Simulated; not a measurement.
Reactions of CH4OS2Se, SMILES `OC(S)(S)[SeH]`.

Gas-phase electronic energies from the program, PBE0-D4/def2-TZVP geometries. CCSD(T)/CBS is the MP2 limit (def2-TZVPP, def2-QZVPP) plus CCSD(T) − MP2 in def2-TZVPP, frozen cores. Elements past krypton have def2 core potentials. For Ge, In, Se outer-core shells are correlated without core-valence functions, which leaves a few kJ/mol of doubt a bond. Scalar relativity is left out up to krypton. One conformer a species, not always the lowest.

Question: Order these by ΔE at CCSD(T)/CBS, lowest first. (Best estimate.)
A. `OC(S)(S)[SeH]` + `OPO` → `OP(O)[SeH]` + `OC(S)S`
B. `OC(S)(S)[SeH]` + `C[SiH](O)S` → `C[SiH](S)[SeH]` + `OC(O)(S)S`
C. `OC(S)(S)[SeH]` + `[CH3][GeH2][F]` → `[CH3][GeH]([F])[SeH]` + `OC(S)S`
D. `OC(S)(S)[SeH]` + `[F][InH2]` → `[F][InH][SeH]` + `OC(S)S`

Answer: D (-170.5 kJ/mol), C (-122.2 kJ/mol), A (-81.5 kJ/mol), B (+37.5 kJ/mol).

Largest T1 diagnostic: 0.016, for `[F][InH2]`.

Wall-clock times of runs on species here: PBE0-D4/def2-TZVP vibrational analysis (10 runs), 18 s to 8.5 min each. They ran on 2 to 4 threads of various AMD EPYC, Arm Neoverse and Intel Xeon processors (where recorded). Some shared hosts; development build.
